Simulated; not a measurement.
Reactions of `C[SiH](F)S[SiH](O)O`.

Calculated with an electronic-structure code (gas phase, PBE0-D4/def2-TZVP geometries, no zero-point term in ΔE). CCSD(T)/CBS adds triple-zeta CCSD(T) − MP2 to the extrapolated MP2 energy (def2 sets, frozen cores). This one scheme is used for every species. Each species was taken in one conformer, which may not be the lowest.

Task: Order these by ΔE at CCSD(T)/CBS, lowest first. (Best estimate.)
A. `C[SiH](F)S[SiH](O)O` + `N#C[SiH3]` → `C[SiH](F)C#N` + `O[SiH](O)S[SiH3]`
B. `C[SiH](F)S[SiH](O)O` → `CS[SiH](O)O` + `F[SiH]`
C. `C[SiH](F)S[SiH](O)O` + `O[SiH](O)S` → `O[SiH](O)S[SiH](O)O` + `C[SiH](F)S`
D. `C[SiH](F)S[SiH](O)O` → `O[Si]O` + `C[SiH](F)S`
E. `C[SiH](F)S[SiH](O)O` + `N=C=O` → `C[SiH](F)N=C=O` + `O[SiH](O)S`
F. `C[SiH](F)S[SiH](O)O` → `C[Si]F` + `O[SiH](O)S`

Result: E (-24.1 kJ/mol), C (-3.4 kJ/mol), A (+15.1 kJ/mol), D (+213.5 kJ/mol), F (+281.1 kJ/mol), B (+349.0 kJ/mol).

Largest T1 diagnostic: 0.018, for `N=C=O`.

Wall times of runs on species here: PBE0-D4/def2-TZVP vibrational analysis (10 runs), 3.7 s to 3.3 min each. They ran on 2 to 4 threads of various Arm Neoverse processors (where recorded). Some shared hosts; development build.
